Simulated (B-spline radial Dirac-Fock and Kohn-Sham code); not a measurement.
These are calculated numbers from an atomic code on a B-spline grid; the model is Dirac-Fock ΔSCF + Breit + QED. Free neutral atoms.

Question: Order these X-ray lines by photon energy, lowest first.
A. Ra Lβ5
B. Pt Lγ4
C. Bi Lγ6
D. Hg Lβ15
E. Rb Kα1
F. Lr Lη

Answer: D (11902.2 eV), E (13393.7 eV), B (13833.9 eV), A (15377.6 eV), C (15685.2 eV), F (21168.1 eV).
